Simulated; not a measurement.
**Two structures, one formula**

The two ends of one reaction step of CH₁₀FNSi, closed shell (PBE0-D4/def2-TZVP).

A:

Si1  (-0.633, -0.462, -1.378)
H2  (-0.252, -1.638, -0.545)
H3  (-1.446, -0.965, -2.520)
H4  (-1.535, 0.388, -0.544)
C5  (0.861, 0.493, -1.945)
H6  (-0.823, 0.360, 3.216)
N7  (-0.503, -0.171, 2.416)
H8  (0.834, 0.434, 1.748)
F9  (1.613, 0.794, 1.297)
H10  (0.565, 1.361, -2.538)
H11  (1.509, -0.136, -2.560)
H12  (1.424, 0.831, -1.073)
H13  (-1.237, -0.156, 1.716)
H14  (-0.377, -1.132, 2.709)
(Å)

B:

```csv
atom,x (Å),y (Å),z (Å)
Si1,-1.0955,0.0407,-0.5248
H2,2.1418,-2.3704,-0.4362
H3,-0.9928,-1.4167,-0.7841
H4,-2.3915,0.5276,-1.0793
C5,0.3210,0.9997,-1.2443
H6,0.5271,-0.0890,1.6714
N7,-1.0405,0.2015,1.2300
H8,2.0874,-1.9292,0.1655
F9,1.4596,-0.2363,1.8625
H10,0.3516,0.8824,-2.3302
H11,1.2662,0.6480,-0.8258
H12,0.2243,2.0665,-1.0266
H13,-1.2358,1.1297,1.5859
H14,-1.6229,-0.4545,1.7357
```

Computed with an electronic-structure code (basis: def2-TZVPP); correlated methods freeze the cores. B3LYP uses VWN-RPA correlation.

(1) Which structure is lower at CCSD(T), and by how much? (To be estimated.)

The T1 diagnostic stays at or below 0.010.

Answers

(1) By the calculation: B, by 0.090 eV (electronic energy, against the other). By their contacts, A is a complex of CH₆Si ([CH3][SiH3]) + NH₃ + HF and B is a complex of CH₇NSi ([CH3][SiH2][NH2]) + HF + H₂.

All methods give the same order:

```
      method  E(B) − E(A) (eV)
       SPW92            -0.039
      PBE-D4            -0.061
     BLYP-D4            -0.111
   r2SCAN-D4            -0.113
      B97M-V            -0.047
     PBE0-D4            -0.054
    B3LYP-D4            -0.091
  r2SCAN0-D4            -0.095
    BHLYP-D4            -0.078
CAM-B3LYP-D4            -0.079
     wB97X-V            -0.085
     wB97M-V            -0.106
      B2PLYP            -0.082
    PBE-QIDH            -0.085
  RPA on PBE            -0.080
          HF            -0.009
         MP2            -0.158
        CCSD            -0.068
     CCSD(T)            -0.090
```

Labels in which every atom is bracketed show which atoms are joined, not bond orders.

For scale, one of the runs: CCSD(T)/def2-TZVPP, 275 basis functions, launched by `dft run in.yaml --threads 8 --pin off --events-out ev --progress --plain --max-ram 19148MiB`. Hardware: 8 CPU threads of an Arm Neoverse V2, shared host. Wall time 120 s; peak host memory 7.7 GiB.
